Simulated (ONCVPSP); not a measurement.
**PBE ONCV dataset for lanthanum, scalar-relativistic all-electron reference.**

```json
{
 "Element": "La",
 "Generator": "ONCVPSP 4.0.1",
 "Type": "optimised norm-conserving Vanderbilt (ONCV)",
 "Functional": "PBE",
 "Relativity": "scalar-relativistic",
 "Frozen core": "[Kr] 4d10",
 "Valence charge": "11",
 "Reference configuration": "5s2 5p6 5d1 6s1 (charge +1)",
 "Partial waves": "5s+6s: rc 2.55 bohr, ncon 4, nbas 7, qcut 3.9 1/bohr, 2 projectors; 5p: rc 2.05 bohr, ncon 4, nbas 9, qcut 4.4 1/bohr, 1 projector; 5d: rc 2.55 bohr, ncon 4, nbas 7, qcut 3.5 1/bohr, 2 projectors, debl 0.3 Ha; f scattering state at 0.44 Ha: rc 2.00 bohr, ncon 3, nbas 8, qcut 4.9 1/bohr, 1 projector",
 "Local potential": "polynomial inside 1.85 bohr (lpopt 4, dvloc0 4 Ha)",
 "Core correction": "Teter function, fcfact 2, rcfact 1.15"
}
```

In the d channel the program set the typed energies aside and used -0.313, 0.250 Ha. In the f channel the program set the typed energies aside and used -0.374 Ha.

All-electron outer shells of the reference configuration (PBE, scalar-relativistic, ld1.x):

```csv
shell,level (eV),outermost node (bohr),outermost maximum (bohr)
5s,-44.74,0.77,1.41
5p,-28.20,0.83,1.58
5d,-8.51,0.95,2.19
6s,-8.34,1.85,3.60
```

(1) Estimate the cutoffs (Ha) at which the residual kinetic energy of the hardest occupied pseudo-wave falls to 1 and 0.1 mHa per electron.

(2) What does a ghost test show?

(3) Which valence shell sets the plane-wave cutoff?

(4) Tests: 5s2 5p6 5d1 6s2; 5s2 5p6 5d1 6s0; 5s2 5p6 5d0 6s0; 5s2 5p6 5d1 6s0 6p1. Which has the largest error in its energy relative to the reference configuration, and how large is it?

Results:

(1) 9.4 Ha and 54 Ha. The cutoffs count occupied waves only; projector 1 of the f channel, the hardest unoccupied one, needs 125 Ha at the loose tolerance.

(2) No bound ghost flagged; no localised positive-energy state flagged.

(3) 5p: 9 Ha for 1 mHa per electron, against 6 Ha for 6s.

(4) 5s2 5p6 5d1 6s0 6p1, with +30 meV (all-electron minus pseudo) on +2.96 eV.

Run time: the ONCVPSP run behind this needed 4 s of wall time on one thread (processor not recorded).
